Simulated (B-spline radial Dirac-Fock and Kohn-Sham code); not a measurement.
# How the binding energies of Fm¹³⁺ add up

System: Fm¹³⁺ in the configuration [Xe] 4f14 5d10 5f5 6s2 6p2; nuclear rms radius 5.8852 fm (A = 257).

These are calculated numbers from a radial B-spline solver; the model is relaxed Dirac-Fock hole states (ΔSCF) with Breit and QED corrections and a finite nucleus. Electron correlation is not included. Energies are counted from the vacuum level.

All terms are in eV, carry their sign (relaxation lowers the binding energy) and add up to the binding energy; ⟨r⟩ is the mean radius of the orbital in the initial state.

```
subshell  −ε (Koopmans)  relaxation    Breit  self-energy  vacuum polarisation  binding energy  ⟨r⟩ (bohr)
       K       143279.6     -107.53  -645.26      -483.78               137.63        142180.7       0.012
      L1        28053.5      -61.97   -83.92       -84.05                23.44         27847.0       0.049
      L2        27118.3      -68.54  -139.19       -11.21                 3.76         26903.1       0.040
      L3        21266.8      -60.50   -68.90        -7.83                -0.66         21128.9       0.051
      M1         7543.4      -33.23   -17.27       -19.74                 5.56          7478.7       0.129
      M2         7115.0      -35.09   -28.93        -3.17                 0.99          7048.8       0.121
      M3         5725.2      -30.71   -13.40        -2.15                -0.21          5678.7       0.141
      M4         5064.3      -34.75   -12.39         1.16                -0.24          5018.1       0.121
      M5         4799.2      -33.38    -8.24         0.52                -0.22          4757.9       0.127
      N1         2241.6      -13.71    -4.22        -5.42                 1.54          2219.8       0.279
      N2         2041.8      -14.00    -7.17        -0.76                 0.26          2020.1       0.276
      N3         1659.6      -11.81    -2.85        -0.50                -0.08          1644.4       0.313
      N4         1346.0      -12.27    -2.28         0.37                -0.08          1331.8       0.307
      N5         1277.8      -11.65    -1.24         0.21                -0.08          1265.0       0.318
      N6          864.2      -12.85    -0.26         0.35                -0.06           851.4       0.301
      N7          845.5      -12.52     0.21         0.28                -0.06           833.4       0.306
      O1          716.6       -4.01    -1.07        -1.45                 0.41           710.5       0.567
      O2          630.9       -3.87    -1.76        -0.16                 0.06           625.2       0.584
      O3          530.4       -2.97    -0.62        -0.09                -0.03           526.6       0.656
      O4          400.5       -2.59    -0.39         0.12                -0.03           397.6       0.705
      O5          384.8       -2.37    -0.16         0.08                -0.02           382.3       0.729
    O6,7          239.4       -1.52     0.10         0.08                -0.02           238.0       0.871
      P1          277.3       -0.60    -0.30        -0.41                 0.12           276.1       1.112
    P2,3          229.9       -0.39    -0.27        -0.03                 0.00           229.2       1.303
```

For the deepest level, K (1s), the Breit terms make up -0.454 % of the binding energy, QED -0.243 % and orbital relaxation -0.076 %.

Spin-orbit splittings: 2p 5774.2 eV, 3p 1370.0 eV, 3d 260.2 eV, 4p 375.7 eV, 4d 66.76 eV, 4f 17.98 eV, 5p 98.53 eV, 5d 15.31 eV.

Going to the tabulated ground configuration of the next ion removes an electron from P2,3 (6p), computed at 229.2 eV. NIST lists 257 ± 12 eV as the ionisation energy of this species (theoretical), +27.78 eV from the computed value. Where a p, d or f shell is open in either ion the computed value averages over both j values and all terms, while the table refers to the lowest levels; that difference holds spin-orbit splitting (largest in heavy or highly charged ions), term energies where several electrons share open shells, and correlation, and it can reach 10 % or more.
